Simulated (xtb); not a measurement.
trans-dichloroethylene (C$_{2}$H$_{2}$Cl$_{2}$), singlet, from a rough starting geometry.

Here is a job for xtb.
```
$ xtb mol.xyz --gfn 2 --opt vtight --json

# file mol.xyz
6

Cl     2.09149119     0.39629090     0.02088703
C      0.56221058    -0.32263361     0.00646404
C     -0.52198211     0.40003961    -0.01619657
Cl    -2.12126293    -0.31785599    -0.01108452
H      0.58623061    -1.47507139    -0.03466672
H     -0.56057701     1.44978323     0.00367439
```

Task: What does this run give for the HOMO-LUMO gap, total energy at the end of the optimisation, dipole moment?

Result: 
```yaml
HOMO-LUMO gap: 4.23 eV
total_energy_at_the_end_of_the_optimisation: -28.736372 Ry
dipole_moment: 0.00 D
```
